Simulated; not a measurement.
All-electron atom: Pt2+ in [Kr] 4d10 4f14 5s2 5p5.5 5d8 6p0.5 (fractional occupations, a model configuration). Method: scalar-relativistic Kohn-Sham, r2SCAN, spin-polarised, spherical densities, finite nucleus; open shells are filled with parallel spins first (spin-orbit coupling, left out, can overturn this in heavy ions); meta-GGA in the generalised Kohn-Sham scheme; Fermi nuclear charge, rms radius 5.427 fm; computed with a radial shooting solver on a logarithmic mesh with Libxc functionals.

Normalised radial functions P(r) = r R(r), r in bohr:

```
   r/bohr * 4f up, o 6s down, + 6p up (the largest magnitude, 1.4, reaches the edge; | marks zero, & curves that meet)
 0.000751                             &
 0.001018                             &o
 0.001391                             &o
 0.001885                             &o
 0.002554                             &o
 0.003461                             &o
 0.004729                             &o
 0.006409                             &o
 0.008686                             &o
  0.01177                             *&
  0.01608                             *&
  0.02179                             &+
  0.02954                            o* +
  0.04003                           o * +
  0.05469                           o |&
  0.07412                            o+ *
   0.1005                           + | o *
   0.1361                          +  |  o     *
    0.186                            +|o             *
   0.2521                          o  | +                   *
   0.3416                        o    |   +                      *
    0.463                            o| +                       *
   0.6325                         +   |     o             *
   0.8572                       +     |     o      *
    1.162                          + o|     *
    1.574                   o         | * +
    2.151               o             *          +
    2.915                 o           *           +
    3.951                       o     *        +
    5.354                           o *   +
    7.315                             &+
    9.914                             &
```

4f up: eigenvalue -96.211 eV, 0 radial nodes, <r> = 0.516 bohr, 90 % of the charge inside 0.833 bohr. 6s down (empty): eigenvalue -22.103 eV, 5 radial nodes at r = 0.0202, 0.0809, 0.209, 0.474, 1.13 bohr, <r> = 2.46 bohr, 90 % of the charge inside 3.56 bohr. 6p up: eigenvalue -15.301 eV, 4 radial nodes at r = 0.0738, 0.213, 0.512, 1.32 bohr, <r> = 3.09 bohr, 90 % of the charge inside 4.49 bohr.

Timing: the calculation behind this needed 0.36 s (wall time) on one thread (processor not recorded).
